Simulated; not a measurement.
C$_{2}$H$_{9}$BO$_{2}$S, closed shell: a nudged elastic band.

The input file, in.yaml:

```yaml
crystal:
  periodic: [false, false, false]
  atoms:
    - {symbol: B, position_ang: [0.136815, -0.782807, -0.204833]}
    - {symbol: S, position_ang: [1.525946, -1.786195, 0.437830]}
    - {symbol: O, position_ang: [-0.143151, -0.989417, -1.513080]}
    - {symbol: C, position_ang: [-1.185605, -0.272651, -2.145496]}
    - {symbol: O, position_ang: [-0.598542, 0.113038, 0.503040]}
    - {symbol: C, position_ang: [-0.390946, 0.423020, 1.858807]}
    - {symbol: H, position_ang: [2.380058, 1.307911, -0.160197]}
    - {symbol: H, position_ang: [2.192689, 2.031373, -0.166621]}
    - {symbol: H, position_ang: [1.498865, -1.324686, 1.695996]}
    - {symbol: H, position_ang: [-1.220651, -0.599255, -3.184370]}
    - {symbol: H, position_ang: [-1.000604, 0.803909, -2.110987]}
    - {symbol: H, position_ang: [-2.148584, -0.475446, -1.670146]}
    - {symbol: H, position_ang: [-0.517083, -0.459928, 2.493104]}
    - {symbol: H, position_ang: [0.605622, 0.844740, 2.021571]}
    - {symbol: H, position_ang: [-1.134931, 1.166393, 2.145483]}
basis:
  gaussian: {orbitals: def2-SVP}
hamiltonian: {xc: lda}
neb:
  images: 3
  climbing: true
  max_iterations: 40
  initial_path: idpp
  f_tol: 0.1
  final_atoms:
    - {symbol: B, position_ang: [-0.583576, 0.491803, -0.115793]}
    - {symbol: S, position_ang: [2.387450, -2.146885, -0.113727]}
    - {symbol: O, position_ang: [-0.483066, -0.361208, -1.155327]}
    - {symbol: C, position_ang: [-0.805636, 0.026299, -2.470697]}
    - {symbol: O, position_ang: [-0.213988, 0.015372, 1.097404]}
    - {symbol: C, position_ang: [-0.254846, 0.821470, 2.252536]}
    - {symbol: H, position_ang: [3.035659, -2.349671, 1.043073]}
    - {symbol: H, position_ang: [-0.978967, 1.620891, -0.252914]}
    - {symbol: H, position_ang: [1.345072, -1.552279, 0.490706]}
    - {symbol: H, position_ang: [0.082359, -0.067559, -3.099392]}
    - {symbol: H, position_ang: [-1.165198, 1.058850, -2.511098]}
    - {symbol: H, position_ang: [-1.580958, -0.637608, -2.858676]}
    - {symbol: H, position_ang: [0.752608, 0.910143, 2.665418]}
    - {symbol: H, position_ang: [-0.638158, 1.821777, 2.031571]}
    - {symbol: H, position_ang: [-0.898855, 0.348604, 2.997013]}
```

Launched with

```bash
dft run in.yaml --threads 2 --pin off --events-out ev --progress --plain --max-ram 20480MiB --backend cpu
```

What the program printed:

```
Functional definition: SPW92
  name "SPW92"
  cite "Dirac, Proc. Camb. Phil. Soc. 26, 376 (1930) doi:10.1017/S0305004100016108"
  cite "Slater, Phys. Rev. 81, 385 (1951) doi:10.1103/PhysRev.81.385"
  cite "Perdew & Wang, Phys. Rev. B 45, 13244 (1992) doi:10.1103/PhysRevB.45.13244"
  exchange = slater_x
  correlation = pw_c
1483 factors; their error is unknown
mean field evaluation 1: about -17713.9271 eV, gradient 6.8e1 eV
mean field evaluation 2: about -17692.5539 eV, gradient 1.2e2 eV
mean field evaluation 4: about -17724.4303 eV, gradient 6.8e0 eV
mean field evaluation 8: about -17724.5229 eV, gradient 1.5e-1 eV
mean field evaluation 16: about -17724.4638 eV, gradient 3.7e-4 eV
mean field -17724.46378038 eV, -651.3620298561 hartree, gradient 3.8e-5 eV, S^2 0.000000; 0 other end points of the search recorded, 0 dependent functions left out
the calculation of the forces begins
reference -17724.46381659 eV, -651.3620311865 hartree; 29, 29 occupied and 104, 104 virtual orbitals, 1483 factors
1483 factors; their error is unknown
mean field evaluation 32: about -17724.0698 eV, gradient 2.7e-3 eV
mean field -17724.06977450 eV, -651.3475504068 hartree, gradient 5.2e-5 eV, S^2 0.000000; 0 other end points of the search recorded, 0 dependent functions left out
the calculation of the forces begins
reference -17724.06981291 eV, -651.3475518184 hartree; 29, 29 occupied and 104, 104 virtual orbitals, 1483 factors
WARN: NEB end point (image 0): max|allowed force component| = 1.298e0 eV/Å (the criterion of neb.relax_end_points is 2.000e-2). That is over neb.f_tol: it is no minimum, so the barrier can be far off. Relax it first
WARN: NEB end point (image 4): max|allowed force component| = 1.083e0 eV/Å (the criterion of neb.relax_end_points is 2.000e-2). That is over neb.f_tol: it is no minimum, so the barrier can be far off. Relax it first
1483 factors; their error is unknown
mean field evaluation 64: about -17715.1046 eV, gradient 9.2e-2 eV
mean field -17718.57038495 eV, -651.1454515685 hartree, gradient 4.2e-5 eV, S^2 0.000000; 1 other end points of the search recorded, 0 dependent functions left out
the calculation of the forces begins
reference -17718.57042455 eV, -651.1454530239 hartree; 29, 29 occupied and 104, 104 virtual orbitals, 1483 factors
1483 factors; their error is unknown
mean field evaluation 96: about -17717.7959 eV, gradient 9.1e-1 eV
mean field -17717.85757510 eV, -651.1192562896 hartree, gradient 2.4e-5 eV, S^2 0.000000; 1 other end points of the search recorded, 0 dependent functions left out
the calculation of the forces begins
reference -17717.85761560 eV, -651.1192577782 hartree; 29, 29 occupied and 104, 104 virtual orbitals, 1483 factors
1483 factors; their error is unknown
mean field -17721.23658200 eV, -651.2434325028 hartree, gradient 2.1e-5 eV, S^2 0.000000; 0 other end points of the search recorded, 0 dependent functions left out
the calculation of the forces begins
reference -17721.23662096 eV, -651.2434339345 hartree; 29, 29 occupied and 104, 104 virtual orbitals, 1483 factors
NEB iter   1: max|band force component| = 3.567e0 eV/Å  barrier→ = 6.6062 eV  barrier← = 6.2122 eV  Δτ_max = 0.2000 Å  (227 SCF iters)
NEB iter   2: max|band force component| = 3.182e0 eV/Å  barrier→ = 4.8906 eV  barrier← = 4.4966 eV  Δτ_max = 0.2000 Å  (140 SCF iters)
NEB iter   3: max|band force component| = 3.437e0 eV/Å  barrier→ = 3.6686 eV  barrier← = 3.2746 eV  Δτ_max = 0.1005 Å  (93 SCF iters)
NEB iter   4: max|band force component| = 3.391e0 eV/Å  barrier→ = 2.7113 eV  barrier← = 2.3173 eV  Δτ_max = 0.2000 Å  (90 SCF iters)
NEB iter   5: max|band force component| = 2.807e0 eV/Å  barrier→ = 1.8823 eV  barrier← = 1.4883 eV  Δτ_max = 0.2000 Å  (90 SCF iters)
NEB iter   6: max|band force component| = 1.920e0 eV/Å  barrier→ = 1.0289 eV  barrier← = 0.6349 eV  Δτ_max = 0.1001 Å  (100 SCF iters)
NEB iter   7: max|band force component| = 8.730e-1 eV/Å  barrier→ = 0.7730 eV  barrier← = 0.3790 eV  Δτ_max = 0.1994 Å  (88 SCF iters)
NEB iter   8: max|band force component| = 1.518e0 eV/Å  barrier→ = 1.3589 eV  barrier← = 0.9649 eV  Δτ_max = 0.1044 Å  (93 SCF iters)
NEB iter   9: max|band force component| = 6.242e-1 eV/Å  barrier→ = 0.7555 eV  barrier← = 0.3615 eV  Δτ_max = 0.2000 Å  (93 SCF iters)
NEB iter  10: max|band force component| = 5.172e-1 eV/Å  barrier→ = 0.5282 eV  barrier← = 0.1342 eV  Δτ_max = 0.2000 Å  (93 SCF iters)
NEB iter  11: max|band force component| = 5.101e0 eV/Å  barrier→ = 1.1062 eV  barrier← = 0.7122 eV  Δτ_max = 0.1002 Å  (99 SCF iters)
NEB iter  12: max|band force component| = 2.342e0 eV/Å  barrier→ = 0.6277 eV  barrier← = 0.2337 eV  Δτ_max = 0.1994 Å  (87 SCF iters)
NEB iter  13: max|band force component| = 8.621e-1 eV/Å  barrier→ = 0.3940 eV  barrier← = 0.0000 eV  Δτ_max = 0.1969 Å  (87 SCF iters)
NEB iter  14: max|band force component| = 2.721e-1 eV/Å  barrier→ = 0.3561 eV  barrier← = -0.0379 eV  CI = image 2  Δτ_max = 0.1989 Å  (87 SCF iters)
NEB iter  15: max|band force component| = 7.121e-1 eV/Å  barrier→ = 0.4430 eV  barrier← = 0.0490 eV  CI = image 2  Δτ_max = 0.1005 Å  (93 SCF iters)
NEB iter  16: max|band force component| = 7.280e-1 eV/Å  barrier→ = 0.4650 eV  barrier← = 0.0710 eV  CI = image 2  Δτ_max = 0.1006 Å  (87 SCF iters)
NEB iter  17: max|band force component| = 6.790e-1 eV/Å  barrier→ = 0.4868 eV  barrier← = 0.0928 eV  CI = image 2  Δτ_max = 0.1955 Å  (88 SCF iters)
NEB iter  18: max|band force component| = 8.490e-1 eV/Å  barrier→ = 0.5745 eV  barrier← = 0.1805 eV  CI = image 2  Δτ_max = 0.2000 Å  (94 SCF iters)
NEB iter  19: max|band force component| = 1.099e0 eV/Å  barrier→ = 0.6980 eV  barrier← = 0.3040 eV  CI = image 2  Δτ_max = 0.1984 Å  (92 SCF iters)
NEB iter  20: max|band force component| = 1.006e0 eV/Å  barrier→ = 0.7596 eV  barrier← = 0.3656 eV  CI = image 2  Δτ_max = 0.1968 Å  (93 SCF iters)
NEB iter  21: max|band force component| = 1.348e0 eV/Å  barrier→ = 0.7917 eV  barrier← = 0.3977 eV  CI = image 2  Δτ_max = 0.1983 Å  (94 SCF iters)
NEB iter  22: max|band force component| = 1.477e0 eV/Å  barrier→ = 0.8450 eV  barrier← = 0.4510 eV  CI = image 2  Δτ_max = 0.1982 Å  (93 SCF iters)
NEB iter  23: max|band force component| = 1.587e0 eV/Å  barrier→ = 0.8651 eV  barrier← = 0.4711 eV  CI = image 2  Δτ_max = 0.1984 Å  (88 SCF iters)
NEB iter  24: max|band force component| = 1.562e0 eV/Å  barrier→ = 0.8732 eV  barrier← = 0.4792 eV  CI = image 2  Δτ_max = 0.1973 Å  (93 SCF iters)
NEB iter  25: max|band force component| = 1.368e0 eV/Å  barrier→ = 0.8663 eV  barrier← = 0.4723 eV  CI = image 2  Δτ_max = 0.1999 Å  (93 SCF iters)
NEB iter  26: max|band force component| = 1.170e0 eV/Å  barrier→ = 0.8648 eV  barrier← = 0.4708 eV  CI = image 2  Δτ_max = 0.2000 Å  (99 SCF iters)
NEB iter  27: max|band force component| = 1.029e0 eV/Å  barrier→ = 0.8491 eV  barrier← = 0.4551 eV  CI = image 2  Δτ_max = 0.1989 Å  (93 SCF iters)
NEB iter  28: max|band force component| = 8.136e-1 eV/Å  barrier→ = 0.7703 eV  barrier← = 0.3763 eV  CI = image 2  Δτ_max = 0.2000 Å  (99 SCF iters)
NEB iter  29: max|band force component| = 9.817e-1 eV/Å  barrier→ = 0.6366 eV  barrier← = 0.2425 eV  CI = image 2  Δτ_max = 0.1010 Å  (97 SCF iters)
NEB iter  30: max|band force component| = 1.034e0 eV/Å  barrier→ = 0.6086 eV  barrier← = 0.2146 eV  CI = image 3  Δτ_max = 0.2000 Å  (87 SCF iters)
NEB iter  31: max|band force component| = 5.633e-1 eV/Å  barrier→ = 0.6656 eV  barrier← = 0.2716 eV  CI = image 3  Δτ_max = 0.1959 Å  (92 SCF iters)
NEB iter  32: max|band force component| = 5.362e-1 eV/Å  barrier→ = 0.5931 eV  barrier← = 0.1991 eV  CI = image 3  Δτ_max = 0.2000 Å  (87 SCF iters)
NEB iter  33: max|band force component| = 2.874e-1 eV/Å  barrier→ = 0.5348 eV  barrier← = 0.1408 eV  CI = image 3  Δτ_max = 0.1965 Å  (93 SCF iters)
NEB iter  34: max|band force component| = 1.838e-1 eV/Å  barrier→ = 0.4920 eV  barrier← = 0.0980 eV  CI = image 3  Δτ_max = 0.1961 Å  (86 SCF iters)
NEB iter  35: max|band force component| = 2.148e-1 eV/Å  barrier→ = 0.4643 eV  barrier← = 0.0703 eV  CI = image 3  Δτ_max = 0.1959 Å  (87 SCF iters)
NEB iter  36: max|band force component| = 2.767e-1 eV/Å  barrier→ = 0.4431 eV  barrier← = 0.0490 eV  CI = image 3  Δτ_max = 0.2000 Å  (87 SCF iters)
NEB iter  37: max|band force component| = 3.286e-1 eV/Å  barrier→ = 0.4275 eV  barrier← = 0.0335 eV  CI = image 3  Δτ_max = 0.1938 Å  (88 SCF iters)
NEB iter  38: max|band force component| = 3.704e-1 eV/Å  barrier→ = 0.4149 eV  barrier← = 0.0209 eV  CI = image 3  Δτ_max = 0.1917 Å  (87 SCF iters)
NEB iter  39: max|band force component| = 3.931e-1 eV/Å  barrier→ = 0.4096 eV  barrier← = 0.0155 eV  CI = image 3  Δτ_max = 0.1983 Å  (87 SCF iters)
NEB iter  40: max|band force component| = 4.104e-1 eV/Å  barrier→ = 0.4376 eV  barrier← = 0.0436 eV  CI = image 3  Δτ_max = 0.2000 Å  (88 SCF iters)
Error: NEB band did not converge after 40 iterations: max|band force component| = 4.10e-1 eV/Å (threshold 1.0e-1); raise `neb.max_iterations` in a new run, which can start from the last band evaluated (`neb.initial_path`, with `crystal.atoms` and `neb.final_atoms` set to its first and last images), add images, or start from endpoints closer to local minima. Where this run's directory can be resumed (`checkpoint.write`), a resume goes on for up to `neb.max_iterations` more; to start a new run from the last band, take its images' positions from the `neb_iteration` event of iteration 40 (`data.images[].positions_ang`), in the event stream of the run that computed that iteration (not this run's, if it was resumed behind it). With `checkpoint.write`, `steps/00-neb/state/checkpoint.json` in the run directory holds the last saved band, under `neb.evaluated.images[].positions_ang` (a band under a hybrid functional on support functions is neither saved nor resumed: `neb.initial_path` says where its path is): check the last entry of `neb.iterations` there, which is earlier than 40 if that iteration was not saved or its write failed. If the band's step has no `state` directory and holds `state.next`, a write was cut short, and the file is under `state.next` instead (behind a loss of power it can be under `state.prev`)
a run's events are kept only if it was started with --events-out <file>, and are in that file

[the SCF lines of later steps are left out]
```

The lines “mean field evaluation” count trial sets of orbitals through the whole run, from several starts and some on an approximate energy, so they need not fall steadily or lie above the final value.

The run took 3.1 min on 2 CPU threads of an AMD EPYC 7R13 (shared host), with 0.69 GiB of host memory at its peak.


The run did not converge within its limit.